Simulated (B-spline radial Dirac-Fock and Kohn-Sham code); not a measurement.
These are calculated numbers from a radial B-spline solver; the model is ΔSCF Dirac-Fock with Breit, self-energy and vacuum polarisation, finite nucleus, configuration average. No correlation.

Question: Identify the element and charge state from the binding energies below (tabulated ground configuration; the least bound level is included).

```tsv
level	binding energy (eV)
2p1/2	26425.3
3s	9454.0
3p1/2	9078.2
3p3/2	7995.9
3d5/2	7209.7
4s	4500.3
4p3/2	3956.5
```

Answer: Am⁵⁹⁺: Z = 95 with 36 electrons, [Ar] 3d10 4s2 4p6.

Question: Identify the element and charge state from the binding energies below (tabulated ground configuration; the least bound level is included).

```
level  binding energy (eV)
   1s              61361.1
   2s              12044.9
2p1/2              11550.3
2p3/2              10576.1
   3s               4125.2
3p1/2               3912.7
3d5/2               3298.4
```

Answer: Tm⁴¹⁺: Z = 69 with 28 electrons, [Ar] 3d10. The hydrogen-like estimate √(E/Ry) = 67.2 for the K level lies 1.8 below Z (screening lowers it, relativity raises it); the outermost level, at 3298.4 eV, points to the charge.
